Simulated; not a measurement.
The structure below was handed to an optimiser as a first guess. PbH4, start shape: seesaw.

```xyz
5

Pb    -0.1861    -0.3224     0.0000
H     -0.1861    -0.3224     1.8614
H     -0.1861    -0.3224    -1.8614
H      1.6752    -0.3224     0.0000
H     -1.1168     1.2896     0.0000
```
Charge 0, spin multiplicity 1.

Level of theory: Hartree-Fock/def2-TZVP with def2 ECPs, restricted.

After 7 energy evaluations the energy has fallen by 2.28 eV and the intended bonds are there, in a shape that is tetrahedral. The end point (Td): minimum.

Final distances Pb1–H2 1.747 Å, Pb1–H3 1.747 Å, Pb1–H4 1.747 Å, Pb1–H5 1.747 Å; angles at Pb1 109, 109, 109, 109, 109, 109°.

Another start of this set ends 0.292 eV lower at this level (H2Pb + H2, closest contact Pb···H 3.01 Å; Cs). Spin–orbit coupling is left out, which matters for heavy atoms. Bonds are judged by distance (1.2 times the sum of covalent radii, 1.32 for bridging hydrogen, 1.5 where pieces are held stiffly; atoms across a flat four-ring of two O, N, S or halogen bridges, and doubly bridged s-block atoms, are not joined).
